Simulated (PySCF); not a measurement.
Predicted microwave data (PBE0/pcSseg-1 in PySCF (dipole) on a GFN2-xTB geometry, gas phase) for one isomer of C7H13N3:

- Rotational constants: A = 1798, B = 1080, C = 1018 MHz
- Dipole components: |μa| = 1.85 D, |μb| = 3.95 D, |μc| = 2.19 D
- Inertial defect: -252.49 u·Å²
- κ: -0.84

Question: Which candidate fits, each taken in the one conformer that was computed?
A. `[CH3:1][CH2:2][C@H:3]([CH3:4])[n:5]1[n:6][n:7][cH:8][c:9]1[CH3:10]` with C1–C2–C3–C4 -175°, C2–C3–N5–N6 59°
B. `[CH3:1][C:2]([CH3:3])([CH3:4])[CH2:5][n:6]1[cH:7][cH:8][n:9][n:10]1` with C2–C5–N6–C7 96°
C. `[CH3:1][c:2]1[n:3][n:4]([CH:5]([CH3:6])[CH3:7])[n:8][c:9]1[CH3:10]` with N3–N4–C5–C6 119°
D. `Cn1cc(C(C)(C)C)nn1`
E. `[CH3:1][CH2:2][C:3]([CH3:4])([CH3:5])[n:6]1[n:7][cH:8][cH:9][n:10]1` with C1–C2–C3–C4 179°, C2–C3–N6–N7 64°
F. `CC(C)(C)n1c(C)nnc1`

Answer: A. It is CC[C@H](C)n1nncc1C, an asymmetric top, point group C1. The candidates at the same level (rigid rotor, commonest isotopes):

```
            SMILES  A (MHz)  B (MHz)  C (MHz)  μa (D)  μb (D)  μc (D)  Δ (u·Å²)  point group                        rotor
  Cc1nncn1C(C)(C)C     2063     1217    927.0    6.36    1.59    0.06   -114.94           C1               asymmetric top
  CC(C)(C)Cn1ccnn1     2970    879.4    821.1    2.85    3.48    0.69   -129.36           C1  near-prolate asymmetric top
Cn1cc(C(C)(C)C)nn1     2895    855.1    774.4    1.30    4.02    0.02   -112.99      near Cs  near-prolate asymmetric top
  Cc1nn(C(C)C)nc1C     2532    878.6    765.3    0.12    0.18    0.00   -114.40           Cs               asymmetric top
  CCC(C)(C)n1nccn1     2067     1128     1055    0.56    0.01    0.03   -213.60           C1               asymmetric top
CC[C@H](C)n1nncc1C     1798     1080     1018    1.85    3.95    2.19   -252.49           C1               asymmetric top
```

`Cc1nn(C(C)C)nc1C` has A 41 % too high; `Cc1nncn1C(C)(C)C` has A 15 % too high; `CCC(C)(C)n1nccn1` has A 15 % too high; `Cn1cc(C(C)(C)C)nn1` has A 61 % too high; `CC(C)(C)Cn1ccnn1` has A 65 % too high. No structure here is proved a minimum.

Timing: 6 timed runs behind this (PBE0/pcSseg-1 NMR shielding; inputs of 23 atoms) took 51 s to 3.1 min of wall time each (median 64 s), on one thread of Arm Neoverse V1 or Arm Neoverse V2 (where recorded). Some hosts were shared with other jobs, which can slow a run.
